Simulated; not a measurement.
Spin states of [HSiO]+ (the isomer with hydrogen on silicon, not SiOH+), started from a rough xTB geometry. Each multiplicity (1, 3) was relaxed separately, from its own PBE0/def2-TZVP geometry; that of the singlet:

```xyz
3

O      1.4839    -0.0512     0.0214
Si     0.0001     0.0000     0.0000
H     -1.4840     0.0512    -0.0214
```

Charge 1. Energies are electronic, without zero-point terms. Only these multiplicities were tried. The multiplicity alone is fixed; the spatial state is the one that the search reached.

Q: Which multiplicity is lowest with frozen-core CCSD(T)/def2-TZVP (unrestricted), and by how much?

A: Singlet < triplet. The singlet lies lowest; the triplet follows 51.3 kcal/mol above it.

| state | ΔE (kcal/mol) | <S²> of the reference | point group | bonding | Hessian |
|---|---|---|---|---|---|
| singlet | 0.0 | 0.00 | C∞v | same bonds | minimum |
| triplet | 51.3 | 2.02 | Cs | same bonds | minimum |

- singlet: distances H3–Si2 1.482 Å.
- triplet: distances H3–Si2 1.500 Å.

singlet: The T1 diagnostic is 0.032, a warning sign for a single-reference method.
